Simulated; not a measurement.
Species: neutral oganesson. Configuration: [Rn] 5f14 6d10 7s2 7p6 (a chosen configuration; the ground configuration is not known).

All-electron calculation, scalar-relativistic Kohn-Sham, LDA (Slater exchange, Perdew-Wang correlation), spin-polarised, spherical densities, point nucleus. Program: a radial shooting solver on a logarithmic mesh with Libxc functionals.

Energy parts (eV):
total: -1482074.57
kinetic: 2152014.21
electron-nucleus: -4126973.06
Hartree: 512872.83
exchange-correlation: -19988.55

Orbitals (lengths in bohr, moments of r in powers of bohr; <r^-3> diverges for s and p1/2):
| orbital | occ. | eigenvalue (eV) | <r^-3> |
|---|---|---|---|
| 1s | 2 | -225883.4 | - |
| 2s | 2 | -47380.44 | - |
| 2p | 6 | -33514.01 | 151500 |
| 3s | 2 | -12858.84 | - |
| 3p | 6 | -9200.548 | 40880 |
| 3d | 10 | -7336.117 | 3265 |
| 4s | 2 | -3787.155 | - |
| 4p | 6 | -2611.786 | 12150 |
| 4d | 10 | -1904.931 | 921.3 |
| 4f | 14 | -1278.483 | 216.1 |
| 5s | 2 | -1050.686 | - |
| 5p | 6 | -654.2285 | 3635 |
| 5d | 10 | -390.9394 | 248.1 |
| 5f | 14 | -154.5691 | 45.69 |
| 6s | 2 | -226.9251 | - |
| 6p | 6 | -111.9999 | 846.3 |
| 6d | 10 | -36.1314 | 41.46 |
| 7s | 2 | -28.8766 | - |
| 7p | 6 | -7.2879 | 94.52 |

The highest occupied level is 7p at -7.288 eV. The density falls to 0.001 e/bohr^3 at r = 4.78 bohr.

Timing: the run behind this took 0.44 s (wall time) on one thread (processor not recorded).
